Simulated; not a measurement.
Kinetic energies: the exact non-interacting value of the Kohn-Sham orbitals and orbital-free approximations, as 100 (|E| - |E exact|)/|E exact|, negative where the magnitude is too small. Species: Co4+ [Ar] 3d5; I2+ [Kr] 4d10 5s2 5p3. Method: non-relativistic Kohn-Sham, exchange-only B88, spin-polarised, spherical densities, point nucleus; computed with a radial shooting solver on a logarithmic mesh with Libxc functionals. Every spin shell is full or empty, so the densities are truly spherical. Functionals are evaluated on that one density, not self-consistently.

exact (hartree): Co4+ 1377.63; I2+ 6916.98
Thomas-Fermi: Co4+ -6.48; I2+ -5.21
TF + vW: Co4+ +45.13; I2+ +35.57
TF + vW/5: Co4+ +3.84; I2+ +2.94
LC94: Co4+ 0.00; I2+ +0.06
Perdew 92: Co4+ -0.74; I2+ -0.67
Thakkar: Co4+ -0.40; I2+ -0.60
Pearson: Co4+ -1.29; I2+ -0.91
LKT: Co4+ +24.85; I2+ +18.76
PG1: Co4+ +19.80; I2+ +14.72
Ernzerhof: Co4+ -0.30; I2+ -0.41

Of two timed runs behind this, the shorter took 0.15 s of wall time and the longer 0.24 s, on one thread (processor not recorded).
